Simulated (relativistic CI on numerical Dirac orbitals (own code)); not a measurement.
## Slater and spin-orbit integrals, Lv⁸⁹⁺

These numbers are calculated, not measured: Dirac-Coulomb-Breit CI, orbitals from a KLI potential per configuration, model QED (radiative potential, 1s self-energy scaled to tabulated hydrogen-like ionisation energies up to Z = 110 and extrapolated), unscaled Slater integrals (own radial code, finite nucleus).

Slater integrals F^k, G^k are unscaled and averaged over j, outside the closed core [Ne]; ζ comes from projecting the Hamiltonian with its Breit term on Σ l·s of the shell.

- 3s2 3p6 3d9: ζ(3d) = 1.8066e+06 cm⁻¹; <r>(3d) = 0.0995, <r^2>(3d) = 0.0115 (bohr units).
- 3s2 3p5 3d10: ζ(3p) = 1.8251e+07 cm⁻¹; <r>(3p) = 0.1053, <r^2>(3p) = 0.01313 (bohr units).
- 3s2 3p6 3d8 4s: F^2(3d,3d) = 1.0238e+06, F^4(3d,3d) = 660160, ζ(3d) = 1.8211e+06, G^2(3d,4s) = 135910 cm⁻¹; <r>(3d) = 0.09918, <r^2>(3d) = 0.01142, <r>(4s) = 0.194, <r^2>(4s) = 0.04272 (bohr units).

Q: Give the Racah parameters of the d shell in 3s2 3p6 3d8 4s.

A: B = F²/49 − 5F⁴/441 = 13409 cm⁻¹ and C = 35F⁴/441 = 52394 cm⁻¹.

Averages of the first 10 configurations, taken without configuration mixing, which lowers the lowest level and can move excited configurations by several eV; other configurations of the list can lie among them:

| Configuration | Parity | States | Average energy above the lowest level (eV) |
| --- | --- | --- | --- |
| 3s2 3p6 3d9 | even | 10 | 225.7 |
| 3s2 3p5 3d10 | odd | 6 | 2405.7 |
| 3s 3p6 3d10 | even | 2 | 5150.1 |
| 3s2 3p6 3d8 4s | even | 90 | 4679.4 |
| 3s2 3p6 3d8 4p | odd | 270 | 5718.9 |
| 3s2 3p6 3d8 4d | even | 450 | 6551.0 |
| 3s2 3p4 3d10 4s | even | 30 | 9028.1 |
| 3s2 3p5 3d9 4s | odd | 120 | 6846.3 |
| 3s2 3p6 3d7 4s2 | even | 120 | 9191.6 |
| 3s2 3p6 3d8 4f | odd | 630 | 6958.0 |

Run time: the run behind this took 1.3 s of wall time on one thread (processor not recorded).
